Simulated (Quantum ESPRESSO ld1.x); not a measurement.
ld1.x (Quantum ESPRESSO 7.5) input

```
 &input
    zed=99.0,
    iswitch=1,
    rel=2,
    dft='SL1-NOC',
    config='[Kr] 4d10 4f11.75 5p0.25 5s0 5d0',
    rel_dist='average',
    verbosity='high',
    lsmall=.true.,
    prefix='ld1',
    max_out_wfc=37,
    file_charge='ld1.rho',
 /
```

Command: `OMP_NUM_THREADS=1 ld1.x < ld1.in > ld1.out`

Output (excerpt):

```
     Program LD1 v.7.5 starts

     --------------------------- All-electron run ----------------------------

     dirac relativistic calculation

     atomic number is 99.00
     dft =SL1-NOC   lsd =0 sic =0 latt =0  beta=0.20 tr2=1.0E-14
     Exchange-correlation= SL1-NOC
                           (   2   0   0   0   0   0   0)
     mesh =2151 r(mesh) =  99.97100 a.u. xmin = -8.00 dx = 0.00800
     1 Ry =  13.60569312 eV, c = 137.03599908

     n l j   nl                  e(Ry)          e(Ha)          e(eV)
     Spin orbit split results
     1 0 0.5 1S 1( 2.00)  -10368.872362241   -5184.436181121-141075.6953921
     2 0 0.5 2S 1( 2.00)   -2091.839746810   -1045.919873405 -28460.9296576
     2 1 0.5 2P 1( 2.00)   -2027.635613596   -1013.817806798 -27587.3879238
     2 1 1.5 2P 1( 4.00)   -1614.952292387    -807.476146194 -21972.5452985
     3 0 0.5 3S 1( 2.00)    -624.797844265    -312.398922133  -8500.8077330
     3 1 0.5 3P 1( 2.00)    -595.461005439    -297.730502719  -8101.6597067
     3 1 1.5 3P 1( 4.00)    -497.638124470    -248.819062235  -6770.7116078
     4 0 0.5 4S 1( 2.00)    -243.355573869    -121.677786934  -3311.0212578
     4 1 0.5 4P 1( 2.00)    -229.755601568    -114.877800784  -3125.9842082
     4 1 1.5 4P 1( 4.00)    -201.723436413    -100.861718206  -2744.5871715
     3 2 1.5 3D 1( 4.00)    -452.636858419    -226.318429209  -6158.4381918
     3 2 2.5 3D 1( 6.00)    -433.588247508    -216.794123754  -5899.2686373
     4 2 1.5 4D 1( 4.00)    -180.591298806     -90.295649403  -2457.0697922
     4 2 2.5 4D 1( 6.00)    -175.388036784     -87.694018392  -2386.2758059
     4 3 2.5 4F 1( 5.04)    -147.970370861     -73.985185430  -2013.2394572
     4 3 3.5 4F 1( 6.71)    -146.438837267     -73.219418633  -1992.4018811
     5 1 0.5 5P 1( 0.08)    -118.427846612     -59.213923306  -1611.2929382
     5 1 1.5 5P 1( 0.17)    -108.179094503     -54.089547252  -1471.8515621
     5 0 0.5 5S 1( 0.00)    -124.642296773     -62.321148387  -1695.8448400
     5 2 1.5 5D 1( 0.00)     -98.574902072     -49.287451036  -1341.1798672
     5 2 2.5 5D 1( 0.00)     -96.624263344     -48.312131672  -1314.6400753
     Averaged results
     1 0     1S 1( 2.00)  -10368.872362241   -5184.436181121-141075.6953921
     2 0     2S 1( 2.00)   -2091.839746810   -1045.919873405 -28460.9296576
     2 1     2P 1( 6.00)   -1752.513399457    -876.256699728 -23844.1595069
     3 0     3S 1( 2.00)    -624.797844265    -312.398922133  -8500.8077330
     3 1     3P 1( 6.00)    -530.245751460    -265.122875730  -7214.3609741
     4 0     4S 1( 2.00)    -243.355573869    -121.677786934  -3311.0212578
     4 1     4P 1( 6.00)    -211.067491465    -105.533745732  -2871.7195171
     3 2     3D 1(10.00)    -441.207691872    -220.603845936  -6002.9364591
     4 2     4D 1(10.00)    -177.469341593     -88.734670796  -2414.5934005
     4 3     4F 1(11.75)    -147.095208807     -73.547604404  -2001.3322709
     5 1     5P 1( 0.25)    -111.595345206     -55.797672603  -1518.3320208
     5 0     5S 1( 0.00)    -124.642296773     -62.321148387  -1695.8448400
     5 2     5D 1( 0.00)     -97.404518835     -48.702259418  -1325.2559921

     final scf error:  6.8E-15 reached in  27 iterations

     Etot =  -66573.805947 Ry,  -33286.902974 Ha, -905782.773745 eV

     Ekin =   86098.089095 Ry,   43049.044547 Ha, 1171424.178700 eV
     Encl = -168749.573008 Ry,  -84374.786504 Ha,-2295954.904983 eV
     Eh   =   17476.276761 Ry,    8738.138380 Ha,  237776.858538 eV
     Exc  =   -1398.598794 Ry,    -699.299397 Ha,  -19028.906000 eV

     normalization and overlap integrals

     s(1S/1S) =  1.000000  <r> =   0.0121  <r2> =    0.0002  r(max) =   0.0070
     LC norm =  0.84745102 + SC norm =  0.15254898 =  1.00000000
     s(2S/2S) =  1.000000  <r> =   0.0501  <r2> =    0.0030  r(max) =   0.0430
     LC norm =  0.96340608 + SC norm =  0.03659392 =  1.00000000
     s(2P/2P) =  1.000000  <r> =   0.0401  <r2> =    0.0021  r(max) =   0.0307
     LC norm =  0.96325825 + SC norm =  0.03674175 =  1.00000000
     s(2P/2P) =  1.000000  <r> =   0.0513  <r2> =    0.0032  r(max) =   0.0400
     LC norm =  0.96997924 + SC norm =  0.03002076 =  1.00000000
     s(3S/3S) =  1.000000  <r> =   0.1305  <r2> =    0.0197  r(max) =   0.1216
     LC norm =  0.98721936 + SC norm =  0.01278064 =  1.00000000
     s(3P/3P) =  1.000000  <r> =   0.1219  <r2> =    0.0175  r(max) =   0.1122
     LC norm =  0.98725920 + SC norm =  0.01274080 =  1.00000000
     s(3P/3P) =  1.000000  <r> =   0.1418  <r2> =    0.0234  r(max) =   0.1317
     LC norm =  0.98923860 + SC norm =  0.01076140 =  1.00000000
     s(4S/4S) =  1.000000  <r> =   0.2767  <r2> =    0.0865  r(max) =   0.2684
     LC norm =  0.99501132 + SC norm =  0.00498868 =  1.00000000
     s(4P/4P) =  1.000000  <r> =   0.2729  <r2> =    0.0849  r(max) =   0.2621
     LC norm =  0.99510630 + SC norm =  0.00489370 =  1.00000000
     s(4P/4P) =  1.000000  <r> =   0.3076  <r2> =    0.1073  r(max) =   0.2979
     LC norm =  0.99582531 + SC norm =  0.00417469 =  1.00000000
     s(3D/3D) =  1.000000  <r> =   0.1215  <r2> =    0.0173  r(max) =   0.1012
     LC norm =  0.98934160 + SC norm =  0.01065840 =  1.00000000
     s(3D/3D) =  1.000000  <r> =   0.1273  <r2> =    0.0189  r(max) =   0.1053
     LC norm =  0.98981033 + SC norm =  0.01018967 =  1.00000000
     s(4D/4D) =  1.000000  <r> =   0.2983  <r2> =    0.1021  r(max) =   0.2816
     LC norm =  0.99601726 + SC norm =  0.00398274 =  1.00000000
     s(4D/4D) =  1.000000  <r> =   0.3078  <r2> =    0.1085  r(max) =   0.2908
     LC norm =  0.99618026 + SC norm =  0.00381974 =  1.00000000
     s(4F/4F) =  1.000000  <r> =   0.2843  <r2> =    0.0926  r(max) =   0.2400
     LC norm =  0.99649350 + SC norm =  0.00350650 =  1.00000000
     s(4F/4F) =  1.000000  <r> =   0.2886  <r2> =    0.0952  r(max) =   0.2439
     LC norm =  0.99656061 + SC norm =  0.00343939 =  1.00000000
     s(5P/5P) =  1.000000  <r> =   0.5139  <r2> =    0.2961  r(max) =   0.5173
     LC norm =  0.99780930 + SC norm =  0.00219070 =  1.00000000
     s(5P/5P) =  1.000000  <r> =   0.5618  <r2> =    0.3535  r(max) =   0.5694
     LC norm =  0.99803422 + SC norm =  0.00196578 =  1.00000000
     s(5S/5S) =  1.000000  <r> =   0.5091  <r2> =    0.2894  r(max) =   0.5132
     LC norm =  0.99774354 + SC norm =  0.00225646 =  1.00000000
     s(5D/5D) =  1.000000  <r> =   0.5702  <r2> =    0.3668  r(max) =   0.5740
     LC norm =  0.99815248 + SC norm =  0.00184752 =  1.00000000
     s(5D/5D) =  1.000000  <r> =   0.5825  <r2> =    0.3827  r(max) =   0.5879
     LC norm =  0.99820139 + SC norm =  0.00179861 =  1.00000000

     LC charge = 57.11371365 + SC charge =  0.88628635 = 58.00000000

     ------------------------ End of All-electron run ------------------------
```

Run on one thread of a shared host, so times are rough (Intel(R) Xeon(R) Processor @ 2.60GHz): 0.79 s of CPU time, 0.84 s wall, 27 iterations on 2151 mesh points.
